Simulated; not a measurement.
Results of a calculation; reference values are marked as such.
All-electron atom: Er+ in [Xe] 4f12 6s0.5 5d0.5 (fractional occupations, a model configuration). Code: a radial shooting solver on a logarithmic mesh with Libxc functionals. Model: Dirac Kohn-Sham, PBEsol, spin-unpolarised, spherical densities, point nucleus; open shells fill j = l - 1/2 first.

Unscreened Slater integrals over Kohn-Sham orbitals (eV). Large and small components are both included. Empty in this configuration: 5d5/2.

| integral | value |
|---|---|
| F0(5d3/2,5d3/2) | 8.8445 |
| F2(5d3/2,5d3/2) | 4.2971 |
| F0(5d3/2,4f7/2) | 11.843 |
| F2(5d3/2,4f7/2) | 2.5178 |
| G3(5d3/2,4f7/2) | 1.0106 |
| G5(5d3/2,4f7/2) | 0.73864 |
| F0(5d3/2,6s1/2) | 7.3922 |
| G2(5d3/2,6s1/2) | 2.7111 |
| F0(5d3/2,4f5/2) | 11.872 |
| F2(5d3/2,4f5/2) | 2.4643 |
| G1(5d3/2,4f5/2) | 1.3247 |
| G3(5d3/2,4f5/2) | 0.96140 |
| F0(5d3/2,5d5/2) | 8.6831 |
| F2(5d3/2,5d5/2) | 4.2130 |
| G2(5d3/2,5d5/2) | 4.2105 |
| G4(5d3/2,5d5/2) | 2.6784 |
| F0(4f7/2,4f7/2) | 30.930 |
| F2(4f7/2,4f7/2) | 14.188 |
| F4(4f7/2,4f7/2) | 8.8107 |
| F6(4f7/2,4f7/2) | 6.3142 |
| F0(4f7/2,6s1/2) | 8.7135 |
| G3(4f7/2,6s1/2) | 0.33290 |
| F0(4f7/2,4f5/2) | 31.280 |
| F2(4f7/2,4f5/2) | 14.376 |
| F4(4f7/2,4f5/2) | 8.9320 |
| G2(4f7/2,4f5/2) | 14.338 |
| G4(4f7/2,4f5/2) | 8.9096 |
| G6(4f7/2,4f5/2) | 6.3866 |
| F0(4f7/2,5d5/2) | 11.459 |
| F2(4f7/2,5d5/2) | 2.3476 |
| F4(4f7/2,5d5/2) | 1.1007 |
| G1(4f7/2,5d5/2) | 1.2839 |
| G3(4f7/2,5d5/2) | 0.92272 |
| G5(4f7/2,5d5/2) | 0.67517 |
| F0(6s1/2,6s1/2) | 6.6860 |
| F0(6s1/2,4f5/2) | 8.7268 |
| G3(6s1/2,4f5/2) | 0.31610 |
| F0(6s1/2,5d5/2) | 7.3086 |
| G2(6s1/2,5d5/2) | 2.7931 |
| F0(4f5/2,4f5/2) | 31.637 |
| F2(4f5/2,4f5/2) | 14.571 |
| F4(4f5/2,4f5/2) | 9.0584 |
| F0(4f5/2,5d5/2) | 11.485 |
| F2(4f5/2,5d5/2) | 2.2956 |
| F4(4f5/2,5d5/2) | 1.0644 |
| G1(4f5/2,5d5/2) | 1.1998 |
| G3(4f5/2,5d5/2) | 0.87520 |
| G5(4f5/2,5d5/2) | 0.64332 |
| F0(5d5/2,5d5/2) | 8.5302 |
| F2(5d5/2,5d5/2) | 4.1390 |
| F4(5d5/2,5d5/2) | 2.6316 |

Run time: the run behind this needed 0.17 s of wall time on one thread (processor not recorded).
